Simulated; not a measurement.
The input:
Input:
```yaml
crystal:
  periodic: [false, false, false]
  atoms:
    - {symbol: C, position_ang: [-1.13014189, 0.00566523, -0.00711113]}
    - {symbol: Si, position_ang: [0.81261806, -0.00407353, 0.00511319]}
    - {symbol: H, position_ang: [-1.52987408, -0.60088156, -0.82180865]}
    - {symbol: H, position_ang: [-1.52612189, 1.01530756, -0.13055784]}
    - {symbol: H, position_ang: [-1.53980551, -0.39138794, 0.92344859]}
basis:
  gaussian:
    orbitals: STO-3G
hamiltonian:
  xc: {name: SVWN5}
total_charge: -1
```

Question: What number of basis functions does SVWN5/STO-3G run with an electronic-structure code give?

Answer: 17

Question: Estimate the total energy that SVWN5/STO-3G returns for this input, run as a spin-paired singlet.

Answer: -323.5970 Eh

The singlet is not the expected ground state: CH3Si⁻ is isoelectronic with methylphosphinidene, CH3P, whose ground state is a triplet. A gas-phase anion may not be bound at this level; its values then depend on the basis.
